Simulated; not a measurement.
Ge(NCO)H3 (CH3GeNO). The state is a singlet with charge 0. Geometry r2SCAN-D4/def2-SVP, basis def2-TZVP.

```xyz
7

Ge    0.581    0.052    0.908
N    -0.490    0.212   -0.554
C    -1.038   -0.055   -1.590
O    -1.598   -0.268   -2.601
H     0.195   -1.236    1.643
H     0.316    1.288    1.768
H     2.034    0.006    0.426
```

| run | HOMO (eV) | LUMO (eV) |
| --- | --- | --- |
| A | -8.61 | 0.33 |
| B | -9.68 | 0.90 |
| C | -7.32 | -0.39 |
| D | -10.72 | 2.13 |
| E | -6.88 | -0.68 |
| F | -7.00 | -0.76 |

**Question.** The runs used BHLYP, BLYP, PBE, r2SCAN, r2SCAN0, ωB97X-V. Estimate which is which.

**Answer.** A r2SCAN0 (25 % exact exchange); B BHLYP (50 % exact exchange); C r2SCAN (0 % exact exchange); D ωB97X-V (range-separated); E BLYP (0 % exact exchange); F PBE (0 % exact exchange). Exact exchange lowers occupied and raises empty levels; among semilocal functionals meta-GGAs tend to open the gap a little, and such runs are hard to tell apart. The gap grows from 6.20 eV (BLYP) to 12.85 eV (ωB97X-V).

Run times: 6 timed runs behind this (inputs of 7 atoms) took 0.75 to 3 s of wall time each (median 1.9 s), on 4 threads of Intel Xeon Platinum 8581C. The hosts were shared, and the program was a development build.
